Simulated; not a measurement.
C2H3FGe, SMILES `C#[C][GeH2][F]`. Charge 0, multiplicity 1.

```xyz
7

C    -0.6642    1.8883    0.2590
C    -0.2540    0.7673    0.0973
Ge    0.4297   -0.9741   -0.1775
F    -0.7470   -2.0813    0.4604
H    -1.0344    2.8774    0.4060
H     0.5562   -1.2849   -1.6701
H     1.7137   -1.1927    0.6249
```

(1) List the harmonic frequencies (cm⁻¹, unscaled) at PBE0-D4/def2-TZVP. (An estimate is asked.)

(2) Is this a minimum?

(3) Give the ideal-gas thermochemistry at 298.15 K and 1 bar (rigid rotor, harmonic oscillator; point group Cs, symmetry number 1).

(4) Rotational constants (cm⁻¹)?

Results:

(1) The calculation gave: 130, 213, 319, 531, 574, 668, 703, 729, 748, 802, 867, 2169, 2197, 2201, 3465.

(2) Yes, all 15 modes are real.

(3) Zero-point energy 97.6 kJ/mol; H(298) − E = 114.2 kJ/mol; entropy 313.0 J/(mol·K), of which translation 168.4, rotation 107.4, vibration 37.2; G(298) − E = 20.9 kJ/mol.

(4) 0.4058, 0.1005, 0.08322.

Wall-clock times of runs on this molecule (7 atoms): PBE0-D4/def2-TZVP relaxation, 16 s; PBE0-D4/def2-TZVP vibrational analysis, 82 s. They ran on 2 threads (processor not recorded). The program was a development build.
